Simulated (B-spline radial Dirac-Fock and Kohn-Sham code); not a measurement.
## Relativistic shifts of the levels of Db⁶¹⁺

System: dubnium as Db⁶¹⁺, configuration 1s2 2s2 2p6 3s2 3p6 3d10 4s2 4p6 4d8 (predicted ground configuration).

Both columns are ΔSCF binding energies of the configuration average from a radial atomic solver: non-relativistic Hartree-Fock with a point nucleus, and Dirac-Fock with a finite nucleus and the Coulomb interaction alone, averaged over the two j levels with weights 2j+1.

| shell | Hartree-Fock (eV) | Dirac-Fock (eV) | shift (eV) | shift (%) |
| --- | --- | --- | --- | --- |
| 1s | 136317.5 | 165415.3 | +29097.83 | +21.35 |
| 2s | 27261.2 | 35557.9 | +8296.69 | +30.43 |
| 2p | 26563.1 | 29498.9 | +2935.88 | +11.05 |
| 3s | 9631.8 | 11900.9 | +2269.07 | +23.56 |
| 3p | 9293.4 | 10204.8 | +911.39 | +9.81 |
| 4s | 4615.6 | 5406.3 | +790.77 | +17.13 |
| 4p | 4450.0 | 4785.4 | +335.41 | +7.54 |
| 4d | 4159.5 | 4197.1 | +37.64 | +0.91 |

Relativity binds 1s, 2s, 2p, 3s, 3p, 4s, 4p, 4d more strongly, among those listed most of all 2s in relative terms.

Values without a named source are computed, but for edge energies of neutral atoms, which are taken from tables.
